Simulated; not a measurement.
Computed with an electronic-structure code on PBE0-D4/def2-TZVP structures; ΔE is electronic, products minus reactants. CCSD(T)/CBS is the MP2 limit (def2-TZVPP, def2-QZVPP) plus CCSD(T) − MP2 in def2-TZVPP, frozen cores. DFT in def2-TZVPP.

`[SiH3][C@H]1C[C@@H]1Cl` → `C[C@H]1C[Si@H]1Cl`  (isomerisation)

CCSD(T)/CBS gives -33.3 kcal/mol.

Another level gave -32.7 kcal/mol. Which?
A. ωB97X-V/def2-TZVPP
B. B2PLYP/def2-TZVPP
C. r2SCAN/def2-TZVPP
D. HF/def2-TZVPP

B. B2PLYP -32.7, r2SCAN -34.3, ωB97X-V -31.2, HF/def2-TZVPP -29.8 kcal/mol.

Largest T1 diagnostic among the species: 0.010.

In def2-TZVPP, CCSD(T) changes the Hartree–Fock value by −2.4 kcal/mol (the triples alone add −0.2 kcal/mol) and MP2 changes it by −3.3 kcal/mol.

CCSD(T)/CBS has its own doubt, a few kJ/mol and more with outer-core shells, so smaller differences from it don't rank the levels.

Wall-clock times of runs on species here: CCSD(T)/def2-TZVPP single point (2 runs), 1.7 to 2 min each. They ran on 4 threads of Intel Xeon Platinum 8488C. Shared hosts; development build.
